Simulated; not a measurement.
**Question.** Name a neutral molecule of C, F, Ga and H with HOMO energy (PBE0/def2-TZVPP) between -9.05 and -8.75 eV and LUMO energy (PBE/def2-TZVPP) between -2.85 and -2.55 eV (PBE0-D4/def2-TZVP geometry).

**Answer.** `C=[CH][Ga]([F])[F]` (-8.95 eV, -2.63 eV). Other molecules can fit too; these were computed, each in one conformer that needn't be the lowest.

Wall-clock time of a run on this molecule: PBE0-D4/def2-TZVP vibrational analysis, 58 s. It ran on 4 threads of Intel Xeon 6975P-C. Shared host; development build.
